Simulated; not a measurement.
Input (MP2/def2-TZVP):

Input:
```yaml
crystal:
  periodic: [false, false, false]
  atoms:
    - {symbol: O, position_ang: [1.36185604, -0.14860171, -0.35687594]}
    - {symbol: S, position_ang: [0.16703457, -0.00768004, 0.40478800]}
    - {symbol: F, position_ang: [-0.63440715, 1.23198408, -0.22845242]}
    - {symbol: F, position_ang: [-0.87308190, -1.08624028, -0.17394763]}
basis:
  gaussian:
    orbitals: def2-TZVP
magnetization: {spin_polarized: false}
correlation: {method: mp2, electrons: outside_noble_gas}
relax: {f_tol: 0.003, max_steps: 100}
```

End of the output:

```
mean field: 0.35 GiB planned
mean field evaluation 96: about -18269.0377 eV, gradient 1.4e-6 eV
mean field -18269.03774444 eV, -671.3747539097 hartree, gradient 1.7e-6 eV, S^2 0.000000; 1 other end points of the search recorded, 0 dependent functions left out
8 core orbitals not correlated
reference -18269.03774444 eV, -671.3747539097 hartree; 13, 13 occupied and 109, 109 virtual orbitals, 914 factors
densities: 0.31 GiB planned
second order -25.04710079 eV of doubles, -0.00000000 eV of singles
the calculation of the forces begins
Total energy: -18294.08484523 eV, -672.2952178861 hartree
Atom 0 at     1.361600    -0.148574    -0.356838 Å, force     0.000209    -0.000028    -0.000266 eV/Å
Atom 1 at     0.163157    -0.007342     0.402205 Å, force    -0.000154     0.000027     0.000476 eV/Å
Atom 2 at    -0.633646     1.219123    -0.226882 Å, force    -0.000019     0.000082    -0.000107 eV/Å
Atom 3 at    -0.869710    -1.073745    -0.172973 Å, force    -0.000036    -0.000081    -0.000103 eV/Å
Dipole moment:    -0.094543     0.017329     0.323051 e Å
Checks for a lower state left out: cluster_reference
```
